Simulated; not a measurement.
Consider the formal exchange of groups at the Si–N bond: `BN[SiH2]F` + `CCCCN` → `NCC[SiH2]F` + `BNCC`.

Calculated with an electronic-structure code (gas phase, PBE0-D4/def2-TZVP geometries, no zero-point term in ΔE). CCSD(T)/CBS is the MP2 limit (def2-TZVPP, def2-QZVPP) plus CCSD(T) − MP2 in def2-TZVPP, frozen cores. Each species was taken in one conformer, which may not be the lowest.

| level | ΔE (eV) |
| --- | --- |
| CCSD(T)/def2-TZVPP | 0.84 |
| MP2/CBS(def2) | 0.88 |

**Question.** What does CCSD(T)/CBS give? (An estimate is asked.)

**Answer.** The calculation gave: +0.84 eV. The listed levels differ from it by 0.00, 0.04 eV.

Largest T1 diagnostic among the species: 0.012.

The D4 term adds +0.03 eV with B3LYP and +0.02 eV with PBE0; it sums over pairs of atoms, weighted by their polarisabilities, and B3LYP, whose exchange is more repulsive, gets the larger term. From PBE to PBE0 (25 % exact exchange), in def2-TZVPP and without D4, ΔE moves by +0.07 eV.

B3LYP here is the variant with VWN-RPA as its local correlation; programs differ in this.

CCSD(T)/CBS has its own doubt, a few kJ/mol and more with outer-core shells, so smaller differences from it don't rank the levels.

Wall times of runs on species here (9 to 16 atoms): PBE0-D4/def2-TZVPP single point (4 runs), 1.9 to 3.3 s each; PBE0-D4/def2-TZVP vibrational analysis (3 runs), 92 s to 2.9 min each. They ran on 2 to 4 threads of Arm Neoverse V2 or Intel Xeon 6975P-C (where recorded). Some hosts were shared, so the times are rough. The program was a development build.
